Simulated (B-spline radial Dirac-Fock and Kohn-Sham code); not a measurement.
A summary of the ionisation energies of einsteinium (Z = 99) against charge, from Dirac-Fock ΔSCF + Breit + QED and from the NIST table. The largest relative steps of the computed values, from charge +5 on, come at Es²¹⁺ (78 electrons left, 421.2 to 582.0 eV); Es⁷¹⁺ (28 electrons left, 5690.9 to 9066.0 eV); Es⁸⁹⁺ (10 electrons left, 14657.3 to 31567.6 eV); Es⁹⁷⁺ (2 electrons left, 39450.6 to 154334.1 eV). The median of |NIST − computed| / NIST over the 99 ions is 1.66 %.

| charge | computed (eV) | NIST (eV) |
| --- | --- | --- |
| 0 | 5.26 | 6.3684 |
| 7 | 113.9 | 112.9 |
| 14 | 243.6 | 270 |
| 21 | 582.0 | 576 |
| 28 | 813.8 | 824 |
| 35 | 1246.6 | 1310 |
| 42 | 2057.5 | 1950 |
| 49 | 2617.0 | 2580 |
| 56 | 3567.4 | 3535 |
| 63 | 4608.7 | 4456 |
| 70 | 5690.9 | 5690 |
| 77 | 10229.4 | 10400 |
| 84 | 12623.3 | 12110 |
| 91 | 32593.2 | 30700 |
| 98 | 156925.4 | 156927 |
